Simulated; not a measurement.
Species: Hs4+. Configuration: [Xe] 4f14 5d10 5f14 6s1.5 6p6 6d4 7s0.5 (fractional occupations, a model configuration). Calculated with a radial shooting solver on a logarithmic mesh with Libxc functionals: Dirac Kohn-Sham, OLYP, spin-unpolarised, spherical densities, point nucleus; open shells fill j = l - 1/2 first.

Spin-orbit splittings of the eigenvalues, e(l+1/2) - e(l-1/2), with zeta = 2 splitting/(2l+1) and mean radii in bohr:

| shell | occ. | splitting (eV) | zeta (eV) | <r> j=l-1/2 | <r> j=l+1/2 |
|---|---|---|---|---|---|
| 2p | 6 | 8864 | 5909 | 0.03382 | 0.04655 |
| 3p | 6 | 2127 | 1418 | 0.1055 | 0.1282 |
| 3d | 10 | 378.5 | 151.4 | 0.1095 | 0.1157 |
| 4p | 6 | 597.4 | 398.3 | 0.2402 | 0.2822 |
| 4d | 10 | 99.74 | 39.90 | 0.2740 | 0.2854 |
| 4f | 14 | 28.91 | 8.259 | 0.2653 | 0.2706 |
| 5p | 6 | 165.9 | 110.6 | 0.4973 | 0.5820 |
| 5d | 10 | 23.86 | 9.544 | 0.6217 | 0.6481 |
| 5f | 14 | 4.560 | 1.303 | 0.7864 | 0.8059 |
| 6p | 6 | 31.92 | 21.28 | 1.099 | 1.325 |
| 6d | 4 | 2.809 | 1.124 | 1.684 | 1.770 |

Run time: the calculation behind this took 0.3 s on one thread of Arm Neoverse N1. The host was shared, so the time is rough.
